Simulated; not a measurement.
Reactions of C5H12O (`CCCCOC`).

Calculated with an electronic-structure code (gas phase, PBE0-D4/def2-TZVP geometries, no zero-point term in ΔE). CCSD(T)/CBS is the MP2 limit (def2-TZVPP, def2-QZVPP) plus CCSD(T) − MP2 in def2-TZVPP, frozen cores. This one scheme is used for every species, atoms too. Functionals use def2-TZVPP. B3LYP here is the variant with VWN-RPA as its local correlation; programs differ in this. Open shells (•) are unrestricted, without spin–orbit coupling. Spin–orbit coupling would lower the free atoms: a little for C, O. Each species was taken in one conformer, which may not be the lowest.

```csv
reaction,HF/CBS(def2) (kJ/mol),B3LYP-D4 (kJ/mol),B2PLYP (kJ/mol),r2SCAN-D4 (kJ/mol)
`CCCCOC` + `CN[SiH]([SiH3])Cl` → `CN(C)[SiH]([SiH3])Cl` + `CCCOC`,30,21,25,24
`CCCCOC` → 5 C• + 12 H• + O•,5279,7052,6982,7059
`CCCCOC` + NH₃ → `COCN` + `CCC`,10,10,11,12
`CCCCOC` → `CC(C)C(C)O`,-34,-48,-48,-54
`CCCCOC` + `COB(N)O` → `COB(N)OC` + `CCCCO`,18,17,19,19
```

Q: Give the CCSD(T)/CBS values in the same order. (An estimate is asked.)

A: the program gave: 26, 7047, 18, -60, 18 kJ/mol.

Largest T1 diagnostic: 0.011, for `CN(C)[SiH]([SiH3])Cl`.

Wall times of runs on species here: PBE0-D4/def2-TZVP vibrational analysis (8 runs), 7.5 s to 9.1 min each. They ran on 2 to 8 threads of AMD EPYC 7R13 or Arm Neoverse V1 (where recorded). Some shared hosts; development build.
